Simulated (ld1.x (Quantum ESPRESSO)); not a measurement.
Cutoff test, astatine (At), TM semilocal

astatine (At), norm-conserving Troullier–Martins (semilocal form), made with ld1.x (Quantum ESPRESSO) 7.5 (LDA (PZ), scalar-relativistic). Core [Xe] 4f14, reference 5d10 6s2 6p5. Waves: 6p (bound): rc 2.20 bohr; 5d (bound): rc 1.55 bohr; 6s (bound): rc 1.50 bohr. Local part: the s channel. Core correction: Bessel-smoothed model core inside 0.85 bohr.

The pseudo-atom Hamiltonian at the reference potential is diagonalised in spherical Bessel functions j_l(qr) that vanish at 20 bohr, with q² up to the cutoff. All-electron valence levels (Ry): 6p -0.5038, 5d -2.9204, 6s -1.4452.

**Question.** How do the lowest levels (Ry) of each channel move with the cutoff, and are there ghosts?

**Answer.**

| cutoff (Ry) | p #1 | d #1 | d #2 | s #1 | s #2 | Σ f·Δε (mRy) |
| --- | --- | --- | --- | --- | --- | --- |
| 8 | -0.4785 | -0.4585 | 0.0678 | -1.3334 | -0.0454 | 24969.3 |
| 12 | -0.4970 | -1.0387 | 0.0649 | -1.3646 | -0.0479 | 19013.2 |
| 18 | -0.5027 | -1.8246 | 0.0624 | -1.3759 | -0.0488 | 11102.6 |
| 25 | -0.5031 | -2.3299 | 0.0609 | -1.4086 | -0.0515 | 5981.9 |
| 35 | -0.5037 | -2.7582 | 0.0594 | -1.4354 | -0.0541 | 1641.7 |
| 50 | -0.5038 | -2.9089 | 0.0587 | -1.4385 | -0.0543 | 129.5 |
| 60 | -0.5038 | -2.9187 | 0.0586 | -1.4421 | -0.0546 | 23.3 |
| 80 | -0.5038 | -2.9202 | 0.0586 | -1.4439 | -0.0547 | 4.9 |
| 100 | -0.5038 | -2.9203 | 0.0586 | -1.4445 | -0.0548 | 2.7 |
| 120 | -0.5038 | -2.9204 | 0.0586 | -1.4449 | -0.0548 | 0.9 |
| 160 | -0.5038 | -2.9204 | 0.0586 | -1.4451 | -0.0548 | 0.2 |
| 400 | -0.5038 | -2.9204 | 0.0586 | -1.4452 | -0.0548 | 0.0 |

Result: no extra level below or beside the all-electron valence levels (p, d, s tested); the semilocal form is local in each channel, so this says nothing of the separable form that plane-wave codes build from it; 10 mRy is reached at 70 Ry and 1 mRy at 120 Ry.

Timing: the run behind this took 2.2 s of wall time on one thread (processor not recorded).
